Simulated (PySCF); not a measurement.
Job file and geometry (Å, from GFN2-xTB) of an NMR shielding run on SMILES C1(CCC)=[CH][Ga]([F])[O]C1, C6H10FGaO, GIAO PBE0/pcSseg-1 NMR shielding, non-relativistic, gas phase in PySCF 2.14.0, density-fitted response routines; density fitting, a coarse starting grid and PySCF grid level 2 are the driver's defaults:

```
$ OMP_NUM_THREADS=1 python probes_run.py task.json out

{"job": {"kind": "nmr", "xc": "PBE0", "basis": "pcSseg-1"}, "charge": 0, "multiplicity": 1}
C     -1.602074     1.387355    -0.705360
C     -1.898199     0.035299    -0.069703
C     -0.867611    -1.032820    -0.462003
C      0.517435    -0.645766    -0.032748
C      0.921171    -0.526516     1.221085
Ga     2.826023     0.110257     1.053687
F      4.275703     0.616997     1.900848
O      2.755246     0.078771    -0.763864
C      1.495352    -0.342423    -1.167134
H     -1.582334     1.306540    -1.790188
H     -2.368836     2.107837    -0.431283
H     -0.639649     1.767516    -0.366296
H     -1.911135     0.141707     1.016018
H     -2.885870    -0.306574    -0.385206
H     -1.141406    -1.975956     0.015172
H     -0.887288    -1.174897    -1.544182
H      0.353211    -0.708583     2.115342
H      1.591634    -1.259294    -1.765771
H      1.038823     0.429802    -1.800383
```

Question: Write the output of this run.

Answer: 
```
coarse grid: 73696 points
cycle   1  E = -2333.4188444015  dE =  5.110e-01  |g| = 1.370e+00  |ddm| = 4.141e+00
cycle   2  E = -2332.8610498143  dE =  5.578e-01  |g| = 2.260e+00  |ddm| = 2.452e+00
cycle   3  E = -2333.6445508235  dE = -7.835e-01  |g| = 3.439e-01  |ddm| = 1.856e+00
cycle   4  E = -2333.6656468537  dE = -2.110e-02  |g| = 1.214e-01  |ddm| = 3.878e-01
cycle   5  E = -2333.6682767070  dE = -2.630e-03  |g| = 3.203e-02  |ddm| = 1.185e-01
cycle   6  E = -2333.6684591209  dE = -1.824e-04  |g| = 1.012e-02  |ddm| = 2.773e-02
cycle   7  E = -2333.6684781001  dE = -1.898e-05  |g| = 2.299e-03  |ddm| = 1.021e-02
cycle   8  E = -2333.6684793288  dE = -1.229e-06  |g| = 7.314e-04  |ddm| = 2.805e-03
final grid: 157072 points
cycle   9  E = -2333.6684578958  dE = -6.087e-08  |g| = 9.882e-04  |ddm| = 3.556e-03
cycle  10  E = -2333.6684576217  dE =  2.741e-07  |g| = 1.444e-03  |ddm| = 2.260e-03
cycle  11  E = -2333.6684581401  dE = -5.184e-07  |g| = 1.708e-04  |ddm| = 1.389e-03
cycle  12  E = -2333.6684581471  dE = -6.977e-09  |g| = 1.716e-05  |ddm| = 1.586e-04
cycle  13  E = -2333.6684581471  dE = -4.593e-11  |g| = 1.111e-05  |ddm| = 2.408e-05
converged SCF energy = -2333.6684581471

GIAO shielding tensors (ppm)
atom      isotropic    diamagn.    paramagn.     s11        s22        s33       span
  0 C      172.898     248.736     -75.838    160.776    172.442    185.477     24.701
  1 C      157.839     247.770     -89.931    146.700    157.040    169.777     23.077
  2 C      148.918     247.199     -98.282    134.303    151.001    161.449     27.146
  3 C        3.108     266.671    -263.563   -127.522    -14.214    151.062    278.584
  4 C       72.555     254.170    -181.615    -18.232     58.425    177.471    195.704
  5 Ga    1500.424    2641.406   -1140.982   1252.914   1578.354   1670.003    417.089
  6 F      338.577     476.026    -137.448    227.667    358.699    429.366    201.699
  7 O      224.674     399.956    -175.282     27.825    304.501    341.698    313.873
  8 C      111.017     244.664    -133.648     87.647     99.706    145.698     58.050
  9 H       31.173      30.508       0.665     27.239     29.153     37.126      9.887
 10 H       30.637      28.730       1.907     25.877     27.553     38.480     12.603
 11 H       30.818      32.171      -1.353     25.472     32.261     34.720      9.249
 12 H       30.153      32.181      -2.028     25.935     29.100     35.424      9.489
 13 H       30.005      29.866       0.139     25.249     27.867     36.901     11.652
 14 H       28.756      30.963      -2.207     24.613     27.128     34.527      9.914
 15 H       30.078      32.266      -2.188     26.168     29.872     34.194      8.025
 16 H       25.466      32.777      -7.311     23.337     25.081     27.980      4.643
 17 H       27.236      29.008      -1.772     21.410     27.614     32.685     11.275
 18 H       27.319      30.715      -3.397     22.318     26.771     32.867     10.549
```

Relativistic effects, spin–orbit coupling among them, are left out; they matter for Ga and for the light atoms bonded to it.

Size and cost of the density-fitted run: 227 basis functions, 2.4 min wall time on 1 thread of an Intel Xeon, shared host; peak memory 1.1 GiB.
